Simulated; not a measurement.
Values are calculated unless marked as measured or tabulated.
The indium ion In+, 48 electrons, occupied as [Kr] 4d10 5s2 (the NIST ground configuration). Code: a radial shooting solver on a logarithmic mesh with Libxc functionals. Model: scalar-relativistic Kohn-Sham, MS2 meta-GGA, spin-polarised, spherical densities, finite nucleus; meta-GGA in the generalised Kohn-Sham scheme; Fermi nuclear charge, rms radius 4.6156 fm.

Local quantities along the radius. ELF = 1/(1 + alpha^2) is the electron localisation function; alpha = (tau - tau_W)/tau_unif compares the Pauli kinetic energy density with that of the uniform gas (summed over spins); -r V(r) is the screened charge that the Kohn-Sham potential of spin up presents (atomic units); 4 pi r^2 rho is in e/bohr; r v_xc is r times the local exchange-correlation potential of spin up (hartree bohr, multiplicative part alone). tau is taken from the large components.

| r (bohr) | ELF | alpha | -r V(r) | 4 pi r^2 rho | r v_xc |
|---|---|---|---|---|---|
| 0.002467 | 0.999 | 0.02474 | 48.43 | 6.802 | -0.1402 |
| 0.003317 | 0.999 | 0.02727 | 48.22 | 10.88 | -0.1759 |
| 0.004425 | 0.999 | 0.03144 | 47.95 | 16.71 | -0.2196 |
| 0.005949 | 0.999 | 0.03870 | 47.59 | 25.01 | -0.2749 |
| 0.007998 | 0.997 | 0.05155 | 47.10 | 35.57 | -0.3419 |
| 0.01067 | 0.994 | 0.07505 | 46.49 | 46.99 | -0.4201 |
| 0.01434 | 0.985 | 0.1251 | 45.69 | 57.38 | -0.5202 |
| 0.01928 | 0.945 | 0.2416 | 44.70 | 62.85 | -0.6492 |
| 0.02572 | 0.788 | 0.5193 | 43.22 | 61.36 | -0.5159 |
| 0.03458 | 0.449 | 1.107 | 41.56 | 55.83 | -0.5600 |
| 0.04649 | 0.316 | 1.472 | 39.49 | 55.38 | -0.5817 |
| 0.062 | 0.505 | 0.9908 | 37.14 | 66.07 | -0.6872 |
| 0.08336 | 0.737 | 0.5972 | 34.50 | 79.24 | -1.024 |
| 0.1121 | 0.702 | 0.6514 | 31.02 | 75.50 | -0.8823 |
| 0.1495 | 0.384 | 1.266 | 27.51 | 58.99 | -0.9048 |
| 0.201 | 0.384 | 1.266 | 23.60 | 56.78 | -0.9618 |
| 0.2702 | 0.716 | 0.6298 | 19.92 | 65.71 | -1.419 |
| 0.3604 | 0.735 | 0.6006 | 16.02 | 51.21 | -1.247 |
| 0.4845 | 0.264 | 1.668 | 12.42 | 24.61 | -0.9821 |
| 0.6514 | 0.369 | 1.307 | 9.291 | 19.74 | -1.041 |
| 0.8689 | 0.760 | 0.5613 | 6.870 | 21.73 | -1.487 |
| 1.168 | 0.659 | 0.7188 | 4.316 | 14.11 | -1.069 |
| 1.571 | 0.367 | 1.314 | 3.033 | 6.051 | -1.001 |
| 2.095 | 0.271 | 1.642 | 2.247 | 2.499 | -0.8264 |
| 2.816 | 0.416 | 1.186 | 1.794 | 0.9896 | -0.6688 |
| 3.786 | 0.608 | 0.8026 | 1.548 | 0.2722 | -0.5248 |
| 5.05 | 0.643 | 0.7447 | 1.313 | 0.03973 | -0.3112 |
| 6.79 | 0.449 | 1.107 | 1.152 | 0.002055 | -0.1516 |

On this mesh the ELF has minima near r = 0.046, 0.17, 0.56, 2.1 bohr, which separate the shells, and maxima near 0.096 (0.76), 0.31 (0.77), 0.87 (0.76), 4.4 (0.65).

Timing: the run behind this needed 0.19 s of wall time on one thread (processor not recorded).
